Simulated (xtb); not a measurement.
Someone meant to run GFN2-xTB with ALPB(water) in xtb on aluminum atom (Al), doublet (GFN-xTB shapes and energies of metal compounds can be far from the true ones).

Here is a job for xtb.
```
$ xtb mol.xyz --gfn 2 --uhf 1 --alpb water --json

# file mol.xyz
1

Al     0.00000000     0.00000000     0.00000000

# file .CHRG
1
```

What the program printed (banner, timings and long lists left out):

```
   ID    Z sym.   atoms
    1   13 Al     1

           -------------------------------------------------
          |                Calculation Setup                |
           -------------------------------------------------

           -------------------------------------------------
          |                 G F N 2 - x T B                 |
           -------------------------------------------------

      * Solvation model:               ALPB
        Solvent                        water
        Parameter file                 internal GFN2-xTB/ALPB
        Dielectric constant                8.0200E+01
        Reference state                gsolv [1 M gas/solution]
        Free energy shift                  1.0808E-03 Eh       6.7819E-01 kcal/mol
        Temperature                        2.9815E+02 K
        Density                            1.0000E+00 kg/L
        Solvent mass                       1.8000E+01 g/mol
        Interaction kernel             P16
        Born radius scaling (c1)           1.4744E+00
        Born radii integrator          GBOBC
        Born offset                        0.0000E+00 a0       0.0000E+00 AA
        H-bond correction              true
        Ion screening                  false
        Surface tension                    1.0000E-05 Eh       1.5569E+01 dyn/cm
        Grid points                               230 per atom

          ...................................................
          :                      SETUP                      :
          :.................................................:
          :  # basis functions                  10          :
          :  # atomic orbitals                   9          :
          :  # shells                            3          :
          :  # electrons                         2          :
          :  max. iterations                   250          :
          :  Hamiltonian                  GFN2-xTB          :
          :  restarted?                      false          :
          :  GBSA solvation                   true          :
          :  PC potential                    false          :
          :  electronic temp.          300.0000000     K    :
          :  accuracy                    1.0000000          :
          :  -> integral cutoff          0.2500000E+02      :
          :  -> integral neglect         0.1000000E-07      :
          :  -> SCF convergence          0.1000000E-05 Eh   :
[...]
         :: total energy              -0.579015291332 Eh    ::
[...]

         #    Occupation            Energy/Eh            Energy/eV
      -------------------------------------------------------------
         1        2.0000           -0.5192812             -14.1304 (HOMO)
         2                         -0.4532720             -12.3342 (LUMO)
         3                         -0.4532720             -12.3342
         4                         -0.4532720             -12.3342
         5                         -0.3247296              -8.8363
         6                         -0.3247296              -8.8363
         7                         -0.3247296              -8.8363
         8                         -0.3247296              -8.8363
         9                         -0.3247296              -8.8363
      -------------------------------------------------------------
                  HL-Gap            0.0660092 Eh            1.7962 eV
             Fermi-level           -0.4867281 Eh          -13.2445 eV

     #   Z          covCN         q      C6AA      α(0)
     1  13 Al       0.000     1.000   438.444    54.243

 Mol. C6AA /au·bohr⁶  :        438.444260
 Mol. C8AA /au·bohr⁸  :      42020.919361
 Mol. α(0) /au        :         54.242858

Wiberg/Mayer (AO) data.
largest (>0.10) Wiberg bond orders for each atom

 ---------------------------------------------------------------------------
     #   Z sym  total        # sym  WBO       # sym  WBO       # sym  WBO
 ---------------------------------------------------------------------------
     1  13 Al   0.000
 ---------------------------------------------------------------------------

molecular dipole:
                 x           y           z       tot (Debye)
 q only:        0.000       0.000       0.000
   full:        0.000       0.000       0.000       0.000
molecular quadrupole (traceless):
                xx          xy          yy          xz          yz          zz
 q only:        0.000       0.000       0.000       0.000       0.000       0.000
  q+dip:        0.000       0.000       0.000       0.000       0.000       0.000
   full:        0.000       0.000       0.000       0.000       0.000       0.000

           -------------------------------------------------
          | TOTAL ENERGY               -0.579015291332 Eh   |
          | GRADIENT NORM               0.000000000000 Eh/α |
          | HOMO-LUMO GAP               1.796202143558 eV   |
           -------------------------------------------------

normal termination of xtb
```

Q: Why isn't this the intended calculation, and what should change?

A: A .CHRG file left from another job sets the charge, as no --chrg was typed. The run ends without an error, but with the wrong result: -0.57902 Eh against -0.90472 Eh for the correct input (204.4 kcal/mol). Signs: gap 1.80 eV in place of 0.00 eV. Mend: delete the file or type --chrg.
```diff
-$ xtb mol.xyz --gfn 2 --uhf 1 --alpb water --json
+$ xtb mol.xyz --gfn 2 --chrg 0 --uhf 1 --alpb water --json
-# file .CHRG
-1
-
```
